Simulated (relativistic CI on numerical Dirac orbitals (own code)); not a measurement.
Computed by Dirac-Coulomb-Breit CI, orbitals from a KLI potential per configuration, model QED (radiative potential, 1s self-energy scaled to tabulated hydrogen-like ionisation energies), unscaled Slater integrals (own radial code, finite nucleus).

The strongest absorption lines from the ground level of an ion, among the configurations computed and to levels below about 11600 eV (vacuum wavelength in Å, gf): 1.4127 (0.35), 1.6416 (0.068), 1.8570 (1.6), 1.9073 (0.17), 2.3456 (0.56), 4.5560 (0.94), 13.759 (0.57), 30.397 (0.016).

Which ion is it?
A. Fl⁹⁶⁺
B. Fm⁸²⁺
C. Bh⁸⁷⁺
D. Bh⁸⁹⁺

D. Bh⁸⁹⁺ has 18 electrons and the ground level 3s²3p⁶ ¹S0; the strongest line goes to 3s²3p⁵4d ¹P°1. The pattern of lines fixes the number of electrons, and along that sequence the line energies rise steadily with the charge (about as its square where n changes within one kind of shell, about linearly where n is kept but much faster in heavy ions where fine structure, which grows about as Z⁴, sets the gap, and irregularly where shells cross), which fixes Z. Configurations outside the model, such as inner-shell arrays, can give stronger lines. At this charge energies of transitions that change n are usually good to better than 1 %, and those within a shell (Δn = 0) to a few per cent.

LS names give the leading component of a level, which can be under half, so a name can repeat, a term be missing and a line seem to break the LS rules.

The calculation behind this needed 1.6 s of wall time on one thread of Intel Xeon Platinum 8375C (Ice Lake). The host was shared with other jobs, which can slow a run.
